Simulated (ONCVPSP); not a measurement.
# Plane-wave convergence, ONCV potential for phosphorus

ONCVPSP 4.0.1 input, shortened (lines: element, Z, core and valence counts, functional; n l f; lmax; l rc ep ncon nbas qcut; lloc lpopt rc5 dvloc0; l nproj debl; icmod fcfact rcfact), PBEsol, scalar-relativistic:

```
  P 15.00    3    2  -116133      upf
    1    0    2.00
    2    0    2.00
    2    1    6.00
    3    0    2.00
    3    1    3.00
    2
    0    1.75    0.00    3    7    3.80
    1    1.55    0.00    4    8    6.20
    2    1.40    0.09    4    9    6.30
    4    3    1.15    1.00
    0    2    1.40
    1    2    1.90
    2    1    0.80
    2    0.70    0.85
```

Question: For each optimised wave give the share of its norm inside rc, the residual kinetic energy above qcut (Ha) and the cutoffs (Ha) for errors of 10, 1, 0.1 and 0.01 mHa per electron.

Answer:

```json
{"wave": "3s", "norm inside rc": "0.473", "residual KE": "1.7e-03", "10 mHa": "5.0", "1 mHa": "9.4", "0.1 mHa": "43.2", "0.01 mHa": "84.3"}
{"wave": "s projector 2", "norm inside rc": "0.202", "residual KE": "4.0e-03", "10 mHa": "6.3", "1 mHa": "9.7", "0.1 mHa": "29.1", "0.01 mHa": "63.6"}
{"wave": "3p", "norm inside rc": "0.213", "residual KE": "4.8e-06", "10 mHa": "3.0", "1 mHa": "5.0", "0.1 mHa": "11.8", "0.01 mHa": "15.6"}
{"wave": "p projector 2", "norm inside rc": "0.229", "residual KE": "1.7e-03", "10 mHa": "5.7", "1 mHa": "35.0", "0.1 mHa": "105.8", "0.01 mHa": "121.9"}
{"wave": "d projector 1", "norm inside rc": "0.013", "residual KE": "7.5e-05", "10 mHa": "4.3", "1 mHa": "11.7", "0.1 mHa": "19.0", "0.01 mHa": "90.8"}
```

The occupied waves need 9.4 Ha and 43 Ha for 1 and 0.1 mHa. The cutoffs count occupied waves only; projector 2 of the p channel, the hardest unoccupied one, needs 35 Ha at the loose tolerance.

Cost: the ONCVPSP run behind this took 2.5 s on one thread (processor not recorded).
